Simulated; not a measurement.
Task: These are the eigenvalues of the occupied orbitals of an atom or ion with whole-number occupations (eV). Calculated with a radial shooting solver on a logarithmic mesh with Libxc functionals: Dirac Kohn-Sham, BLYP, spin-unpolarised, spherical densities, finite nucleus; Fermi nuclear charge, rms radius of each element as measured or else 0.836 A^(1/3) + 0.57 fm.

| orbital | eigenvalue |
|---|---|
| 1s1/2 | -211103.5 |
| 2s1/2 | -43760.90 |
| 2p1/2 | -42835.80 |
| 2p3/2 | -29514.25 |
| 3s1/2 | -11908.25 |
| 3p1/2 | -11416.03 |
| 3p3/2 | -8174.705 |
| 3d3/2 | -7365.304 |
| 3d5/2 | -6838.685 |
| 4s1/2 | -3544.422 |
| 4p1/2 | -3294.084 |
| 4p3/2 | -2359.463 |
| 4d3/2 | -1962.432 |
| 4d5/2 | -1817.899 |
| 4f5/2 | -1298.366 |
| 4f7/2 | -1255.339 |
| 5s1/2 | -1035.347 |
| 5p1/2 | -919.8499 |
| 5p3/2 | -644.8027 |
| 5d3/2 | -474.5588 |
| 5d5/2 | -436.6435 |
| 6s1/2 | -292.1366 |
| 6p1/2 | -247.5862 |
| 5f5/2 | -233.1535 |
| 5f7/2 | -224.5417 |
| 6p3/2 | -182.5503 |
| 6d3/2 | -126.9526 |
| 6d5/2 | -120.1517 |

Which element is it, and in what charge state? The configuration may be excited.

Result: Z = 116, livermorium, charge +8: Lv8+ in [Hg] 5f14 6p(1/2: 2, 3/2: 3) 6d(3/2: 4, 5/2: 5). The list shows which subshells hold electrons but not how many an open one holds; the 1s level, -7757.9 hartree, gives Z - s = 124.6 by -(Z - s)^2/2, which with screening and relativity narrows Z to a few neighbours, and the depths of the outer levels then fix element, charge and occupations together.

Timing: the run behind this took 0.18 s of wall time on one thread (processor not recorded).
